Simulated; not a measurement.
Reaction (formal exchange of groups at a C–C bond): `CCC(O)CC` + `B[SeH]` → `CCB[SeH]` + `CCCO`

Calculated with an electronic-structure code (gas phase, PBE0-D4/def2-TZVP geometries, no zero-point term in ΔE). CBS: MP2 limit from def2 TZ/QZ plus the TZ coupled-cluster correction, frozen cores. Functionals use def2-TZVPP. For Se outer-core shells are correlated without core-valence functions, which leaves a few kJ/mol of doubt a bond. Scalar relativity is left out up to krypton. Each species was taken in one conformer, which may not be the lowest.

(1) Is it downhill or uphill in electronic energy at CCSD(T)/CBS, and by how much? (Estimate.)

(2) What do these levels give: PBE-D4, ωB97M-V, r2SCAN, HF/def2-TZVPP, MP2/def2-TZVPP, MP2/CBS(def2)? (Estimate.)

Largest T1 diagnostic among the species: 0.013.

Results:

(1) The program gave: Downhill: ΔE = -5.3 kcal/mol.

(2) The calculation gave: PBE-D4 -6.6, ωB97M-V -5.4, r2SCAN -6.3, HF/def2-TZVPP -6.5, MP2/def2-TZVPP -5.3, MP2/CBS(def2) -5.6 kcal/mol.

In def2-TZVPP, CCSD(T) changes the Hartree–Fock value by +1.5 kcal/mol (the triples alone add +0.3 kcal/mol) and MP2 changes it by +1.2 kcal/mol. The D4 term adds +1.1 kcal/mol with B3LYP and +0.6 kcal/mol with PBE0; it sums over pairs of atoms, weighted by their polarisabilities, and B3LYP, whose exchange is more repulsive, gets the larger term.

B3LYP here is the variant with VWN-RPA as its local correlation; programs differ in this.

Wall times of runs on species here (5 to 18 atoms): PBE-D4/def2-TZVPP single point (4 runs), 1.3 to 6 s each on 2 to 4 threads, plus one NVIDIA H100 GPU for one of the runs; PBE0-D4/def2-TZVP vibrational analysis (2 runs), 31 s to 2.4 min each on 2 threads. They ran on AMD EPYC 7R13 or Arm Neoverse V1 (where recorded). Some hosts and some GPUs were shared, and the program was a development build.
